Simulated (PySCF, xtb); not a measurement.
C₂H₆F₂Si, SMILES [C@@H]([SiH2]F)(F)C. Other conformers were not sampled.

Harmonic wavenumbers (cm⁻¹) from GFN2-xTB run with xtb 6.7.1 at its own minimum, in rising order: 38, 144, 198, 247, 285, 415, 518, 573, 665, 717, 744, 831, 909, 999, 1068, 1120, 1250, 1285, 1403, 1480, 1499, 2343, 2379, 2899, 3029, 3042, 3051.

**Question.** What does PBE-D3(BJ)/def2-SVP in PySCF give at its own minimum? (An estimate is asked for; the answer gives what the named calculation found.)

**Answer.** 71, 130, 209, 269, 277, 409, 553, 680, 725, 833, 865, 897, 917, 971, 1051, 1101, 1229, 1287, 1336, 1400, 1427, 2169, 2193, 2948, 2970, 3061, 3068. Paired by order, the mean absolute difference is 52 cm⁻¹ and the zero-point energies are 47.4 and 47.2 kcal/mol.
